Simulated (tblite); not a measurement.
Compound: C₆H₈AsN.
SMILES with atom numbers: `[H]/[N:6]=[C:5](\[C:3]([C:2]#[CH:1])=[CH2:4])[CH2:7][AsH2:8]` (hydrogens: H9 on C1; H10, H11 on C4; H12 on N6; H13, H14 on C7; H15, H16 on As8)

Computed with GFN2-xTB (tblite), gas phase: L-BFGS steps from a force-field or distance-geometry start until the largest atomic force falls under 0.01 eV/Å.

Step 30: E = -600.8032 eV
```
atom  x, y, z in Å  |  force x, y, z in eV/Å
C1     -3.0524    1.5185    0.5856   -0.009   0.001   0.005
C2     -2.2089    0.7363    0.2410   -0.033  -0.017  -0.008
C3     -1.1606   -0.1436   -0.1399   -0.019   0.025   0.030
C4     -1.4381   -1.3076   -0.7371   -0.017   0.041   0.026
C5      0.2089    0.3286    0.1804    0.007  -0.009  -0.023
N6      0.4694    1.4329    0.7412    0.022  -0.012  -0.002
C7      1.3633   -0.5440   -0.1798    0.043  -0.011   0.005
As8     3.0394    0.3102    0.4961   -0.042   0.002   0.015
H9     -3.8142    2.1793    0.8773    0.016  -0.008  -0.008
H10    -2.4613   -1.5878   -0.9305    0.049  -0.046  -0.036
H11    -0.6699   -1.9996   -1.0403   -0.073   0.032   0.009
H12    -0.3450    2.0024    0.9716    0.027  -0.001  -0.016
H13     1.3901   -0.6710   -1.2647    0.039  -0.014   0.002
H14     1.2303   -1.5323    0.2668    0.006   0.000   0.025
H15     3.7253    0.2985   -0.8425   -0.024   0.049  -0.016
H16     3.7162   -1.0120    0.7635    0.006  -0.032  -0.008
```

Step 31: E = -600.8040 eV
```
atom  x, y, z in Å  |  force x, y, z in eV/Å
C1     -3.0519    1.5205    0.5868   -0.022   0.005   0.006
C2     -2.2132    0.7338    0.2396   -0.005   0.009   0.007
C3     -1.1608   -0.1432   -0.1394   -0.059   0.032   0.026
C4     -1.4361   -1.3075   -0.7371   -0.019   0.035   0.022
C5      0.2092    0.3294    0.1800   -0.027  -0.011  -0.021
N6      0.4701    1.4342    0.7394    0.036  -0.016   0.001
C7      1.3623   -0.5458   -0.1795    0.039   0.011   0.027
As8     3.0371    0.3089    0.4991   -0.021  -0.026  -0.008
H9     -3.8147    2.1820    0.8786    0.047  -0.038  -0.021
H10    -2.4578   -1.5920   -0.9337    0.057  -0.033  -0.027
H11    -0.6649   -1.9961   -1.0384   -0.066   0.014   0.000
H12    -0.3427    2.0055    0.9717    0.025  -0.013  -0.026
H13     1.3895   -0.6748   -1.2638    0.041  -0.011  -0.004
H14     1.2288   -1.5330    0.2692    0.002   0.001   0.026
H15     3.7215    0.3029   -0.8416   -0.029   0.057  -0.002
H16     3.7161   -1.0157    0.7575    0.002  -0.016  -0.006
```

Step 32: E = -600.8049 eV
```
atom  x, y, z in Å  |  force x, y, z in eV/Å
C1     -3.0517    1.5225    0.5882   -0.031   0.005   0.004
C2     -2.2181    0.7314    0.2384    0.027   0.036   0.024
C3     -1.1620   -0.1423   -0.1381   -0.074   0.028   0.014
C4     -1.4345   -1.3065   -0.7365   -0.017   0.017   0.011
C5      0.2092    0.3299    0.1792   -0.049  -0.010  -0.011
N6      0.4716    1.4350    0.7372    0.042  -0.018   0.001
C7      1.3616   -0.5480   -0.1790    0.012   0.026   0.038
As8     3.0341    0.3068    0.5022    0.009  -0.046  -0.023
H9     -3.8147    2.1845    0.8796    0.054  -0.048  -0.025
H10    -2.4532   -1.5972   -0.9378    0.041  -0.017  -0.015
H11    -0.6609   -1.9919   -1.0362   -0.042  -0.009  -0.010
H12    -0.3391    2.0086    0.9713    0.023  -0.023  -0.035
H13     1.3894   -0.6796   -1.2630    0.043  -0.008  -0.003
H14     1.2273   -1.5340    0.2721   -0.002   0.005   0.025
H15     3.7172    0.3094   -0.8405   -0.034   0.060   0.014
H16     3.7162   -1.0198    0.7514   -0.003   0.002  -0.009
```

Step 33: E = -600.8058 eV
```
atom  x, y, z in Å  |  force x, y, z in eV/Å
C1     -3.0518    1.5244    0.5897   -0.030   0.000   0.001
C2     -2.2228    0.7297    0.2377    0.056   0.054   0.036
C3     -1.1643   -0.1408   -0.1366   -0.052   0.011  -0.004
C4     -1.4329   -1.3052   -0.7358   -0.013  -0.005  -0.004
C5      0.2083    0.3302    0.1782   -0.046  -0.009   0.003
N6      0.4738    1.4353    0.7348    0.034  -0.018  -0.002
C7      1.3609   -0.5500   -0.1781   -0.023   0.024   0.032
As8     3.0312    0.3040    0.5049    0.033  -0.048  -0.021
H9     -3.8141    2.1864    0.8803    0.032  -0.031  -0.018
H10    -2.4478   -1.6027   -0.9423    0.005  -0.003  -0.005
H11    -0.6575   -1.9877   -1.0341   -0.011  -0.026  -0.017
H12    -0.3348    2.0114    0.9702    0.020  -0.026  -0.039
H13     1.3900   -0.6848   -1.2619    0.041  -0.004   0.007
H14     1.2256   -1.5350    0.2755   -0.005   0.010   0.023
H15     3.7123    0.3177   -0.8392   -0.036   0.058   0.023
H16     3.7163   -1.0239    0.7454   -0.005   0.013  -0.016
```

Question: Estimate the geometry and energy of step 34. (The exact step hangs on the optimiser's Hessian estimate; all steps are aligned on step 33, rigid shifts and turns removed.)

Answer: E = -600.8066 eV, largest force 0.098 eV/Å
```
atom  x, y, z in Å  |  force x, y, z in eV/Å
C1     -3.0521    1.5260    0.5909   -0.023  -0.006  -0.003
C2     -2.2261    0.7292    0.2377    0.072   0.055   0.038
C3     -1.1671   -0.1395   -0.1355   -0.007  -0.011  -0.019
C4     -1.4315   -1.3041   -0.7352   -0.008  -0.022  -0.016
C5      0.2067    0.3304    0.1774   -0.022  -0.010   0.012
N6      0.4761    1.4354    0.7326    0.016  -0.016  -0.006
C7      1.3596   -0.5513   -0.1767   -0.044   0.007   0.016
As8     3.0292    0.3004    0.5071    0.037  -0.031  -0.003
H9     -3.8130    2.1878    0.8807   -0.007   0.001  -0.003
H10    -2.4426   -1.6080   -0.9465   -0.032   0.008   0.002
H11    -0.6543   -1.9843   -1.0325    0.012  -0.032  -0.019
H12    -0.3307    2.0136    0.9685    0.015  -0.020  -0.037
H13     1.3912   -0.6895   -1.2605    0.035   0.001   0.021
H14     1.2238   -1.5355    0.2790   -0.009   0.013   0.021
H15     3.7070    0.3263   -0.8378   -0.033   0.052   0.020
H16     3.7163   -1.0279    0.7392   -0.002   0.011  -0.024
```

The energy changes by -0.0008 eV. The first-order estimate −F·Δx gives -0.0011 eV and the mean of the old and new forces, exact on a quadratic surface, -0.0008 eV. The step makes an angle of 73° with the force vector and moves no atom by more than 0.010 Å.

What follows is the cost of the whole relaxation. On an Arm Neoverse V1 with one thread, no GPU, on a shared host, this took 0.63 s of wall time.
